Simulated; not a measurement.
All-electron atom: Rf in [Rn] 5f14 6d2 7s2.

Calculated with a radial shooting solver on a logarithmic mesh with Libxc functionals: Dirac Kohn-Sham, PBEsol, spin-unpolarised, spherical densities, finite nucleus; open shells are shared between the two j in proportion to 2j + 1; Fermi nuclear charge, rms radius 5.95 fm (estimated from 0.836 A^(1/3) + 0.57 fm).

Energy parts (hartree):
| part | energy |
|---|---|
| total | -38704.0951 |
| kinetic | 51334.8692 |
| electron-nucleus | -103593.2609 |
| Hartree | 14151.0344 |
| exchange-correlation | -596.7378 |

Orbitals (lengths in bohr, moments of r in powers of bohr; <r^-3> diverges for s and p1/2; r(90%) holds 90 % of the orbital's charge):
\begin{tabular}{lrrrrrr}
orbital & occ. & eigenvalue (hartree) & <r^4> & r(90%) & <r^-3> & <1/r> \\ \hline
1s1/2 & 2 & -5772.325 & 9.903e-08 & 0.0212 & - & 155.7 \\
2s1/2 & 2 & -1132.463 & 0.00001251 & 0.0741 & - & 40.67 \\
2p1/2 & 2 & -1099.148 & 6.797e-06 & 0.0632 & - & 40.86 \\
2p3/2 & 4 & -834.9983 & 0.00001646 & 0.0792 & 55690 & 26.31 \\
3s1/2 & 2 & -296.6189 & 0.0004455 & 0.180 & - & 14.52 \\
3p1/2 & 2 & -280.7927 & 0.0003666 & 0.172 & - & 14.48 \\
3p3/2 & 4 & -218.0219 & 0.0006950 & 0.202 & 14600 & 10.61 \\
3d3/2 & 4 & -193.1551 & 0.0004256 & 0.179 & 2631 & 10.51 \\
3d5/2 & 6 & -181.4905 & 0.0005052 & 0.187 & 1864 & 9.847 \\
4s1/2 & 2 & -80.78514 & 0.008550 & 0.375 & - & 6.222 \\
4p1/2 & 2 & -73.27346 & 0.008399 & 0.374 & - & 6.125 \\
4p3/2 & 4 & -55.93327 & 0.01470 & 0.429 & 4119 & 4.801 \\
4d3/2 & 4 & -44.12676 & 0.01440 & 0.429 & 715.4 & 4.631 \\
4d5/2 & 6 & -41.12599 & 0.01661 & 0.445 & 490.4 & 4.395 \\
4f5/2 & 6 & -25.56718 & 0.01470 & 0.433 & 129.6 & 4.168 \\
4f7/2 & 8 & -24.71443 & 0.01572 & 0.440 & 119.0 & 4.079 \\
5s1/2 & 2 & -19.11850 & 0.1337 & 0.741 & - & 2.847 \\
5p1/2 & 2 & -15.92186 & 0.1511 & 0.765 & - & 2.738 \\
5p3/2 & 4 & -11.26464 & 0.2688 & 0.884 & 1097 & 2.224 \\
5d3/2 & 4 & -6.59515 & 0.3954 & 0.975 & 166.1 & 2.007 \\
5d5/2 & 6 & -5.91510 & 0.4660 & 1.02 & 111.2 & 1.909 \\
6s1/2 & 2 & -2.81466 & 3.089 & 1.63 & - & 1.191 \\
6p1/2 & 2 & -1.81907 & 4.786 & 1.82 & - & 1.067 \\
6p3/2 & 4 & -1.06837 & 11.07 & 2.24 & 160.9 & 0.8404 \\
5f5/2 & 6 & -0.69029 & 2.201 & 1.46 & 17.52 & 1.427 \\
5f7/2 & 8 & -0.58062 & 2.604 & 1.52 & 15.56 & 1.382 \\
7s1/2 & 2 & -0.21581 & 236.2 & 4.83 & - & 0.3843 \\
6d3/2 & 0.8 & -0.10141 & 160.1 & 4.29 & 8.713 & 0.4995 \\
6d5/2 & 1.2 & -0.06894 & 274.6 & 4.88 & 4.902 & 0.4475 \\
\end{tabular}

The highest occupied level is 6d5/2 at -1.876 eV. Summed over all electrons, <r^2> = 88.64 bohr^2, which gives a Langevin (diamagnetic) susceptibility term of -70.2 x 10^-6 cm^3/mol. The density falls to 0.001 e/bohr^3 at r = 4.98 bohr.

The calculation behind this took 0.29 s of wall time on one thread (processor not recorded).
